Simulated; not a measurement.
Species: the americium ion Am73+. Configuration: [Ar] 3d4 (the NIST ground configuration). Calculated with a radial shooting solver on a logarithmic mesh with Libxc functionals: Dirac Kohn-Sham, relativistic LDA (MacDonald-Vosko exchange, VWN5 correlation), spin-unpolarised, spherical densities, finite nucleus; open shells fill j = l - 1/2 first; Fermi nuclear charge, rms radius 5.9048 fm.

Spin-orbit splittings of the eigenvalues, e(l+1/2) - e(l-1/2), with zeta = 2 splitting/(2l+1) and mean radii in bohr:

| shell | occ. | splitting (eV) | zeta (eV) | <r> j=l-1/2 | <r> j=l+1/2 |
|---|---|---|---|---|---|
| 2p | 6 | 4468 | 2979 | 0.04333 | 0.05374 |
| 3p | 6 | 1154 | 769.6 | 0.1259 | 0.1423 |
| 3d | 4 | 242.8 | 97.11 | 0.1212 | 0.1261 |

Timing: the run behind this took 0.07 s of wall time on one thread (processor not recorded).
